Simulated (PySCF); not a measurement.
A calculation to check before its numbers are used.

A geometry optimisation on C12H14F2Nb, SMILES `C[c-]12->[Nb+2]3456789([F])([F])(<-[cH]([cH]->3[cH]->41)[cH]->52)<-[cH]1[cH]->6[cH]->7[c-]->8(C)[cH]->91` (doublet state). Level of theory: PBE0-D3(BJ)/def2-SVP geometry optimisation, gas phase, def2 core potentials past Kr (PySCF 2.14.0).

Driver input (Å, GFN2-xTB start):

```
{"job": {"xc": "PBE0", "basis": "def2-SVP", "d3": "d3bj", "grid": 1, "maxiter": 40, "shake": 0.03, "kind": "geom"}, "charge": 0, "multiplicity": 2}
Nb     0.1091     0.0124     0.0273
C      0.3198     0.1279     2.3698
C      1.6217     0.1845     3.0072
C     -0.3825     1.2661     2.0359
C     -1.7320     0.7529     1.5500
C     -1.7024    -0.6256     1.6229
C     -0.4003    -1.0388     2.1226
H      2.3117    -0.6670     2.7301
H      1.5744     0.2261     4.1782
H      2.2111     1.0760     2.7405
H     -0.2601     2.2863     2.2712
H     -2.5810     1.3786     1.3948
H     -2.6176    -1.2678     1.4334
H     -0.1739    -2.0332     2.3933
C      0.2962    -0.3518    -2.3957
C      1.5399    -0.8381    -3.0118
C     -0.7783    -1.0346    -1.8779
C     -1.8131    -0.1284    -1.4470
C     -1.3147     1.1413    -1.7154
C     -0.1061     1.0721    -2.2947
H      2.3323    -0.2029    -2.9047
H      1.4122    -1.0726    -4.1349
H      1.8084    -1.8096    -2.6553
H     -0.9187    -2.1315    -1.9788
H     -2.7611    -0.4372    -1.2054
H     -1.9183     2.1179    -1.6443
H      0.5664     1.8184    -2.6221
F      1.6406     1.4009     0.0199
F      1.5968    -1.2644     0.0213
```

Output:

```
step   0  E = -721.26024330  max force = 0.098634
step   1  E = -721.31617298  max force = 0.034634
step   2  E = -721.32377318  max force = 0.014822
step   3  E = -721.32699617  max force = 0.012592
step   4  E = -721.32804964  max force = 0.008019
step   5  E = -721.32829007  max force = 0.005938
step   6  E = -721.32844048  max force = 0.005031
step   7  E = -721.32862423  max force = 0.003098
step   8  E = -721.32882832  max force = 0.002746
step   9  E = -721.32899876  max force = 0.001470
step  10  E = -721.32912447  max force = 0.003062
step  11  E = -721.32923009  max force = 0.004085
step  12  E = -721.32935139  max force = 0.004682
step  13  E = -721.32950645  max force = 0.004674
step  14  E = -721.32970729  max force = 0.004027
step  15  E = -721.32995910  max force = 0.002764
step  16  E = -721.33023610  max force = 0.002663
step  17  E = -721.33045066  max force = 0.001792
step  18  E = -721.33056635  max force = 0.000850
step  19  E = -721.33057675  max force = 0.000651
step  20  E = -721.33059856  max force = 0.000476
step  21  E = -721.33062634  max force = 0.000529
step  22  E = -721.33065979  max force = 0.000661
step  23  E = -721.33070610  max force = 0.000960
step  24  E = -721.33075158  max force = 0.001134
optimisation timeout
```

Energies are in Eh and forces in Eh/bohr.

**Question.** How far was the optimisation from its goal when time ran out?

**Answer.** After 25 gradient evaluations the largest force component was 0.00113 Eh/bohr against a threshold of 0.00045, and over the last 5 steps the energy changed by -0.110 kcal/mol in all, within a range of 0.110 kcal/mol, the last step by -0.029 kcal/mol. The energy rose in none of the 24 steps.

**Question.** How can it be mended?

**Answer.** Restart from the last geometry with more time.

The PBE0-D3(BJ)/def2-SVP geometry optimisation behind this (29 atoms in its input) was stopped at its time limit after 67 min of wall time on one thread of Arm Neoverse V2, with a peak memory of 2.2 GiB. The host was shared with other jobs.
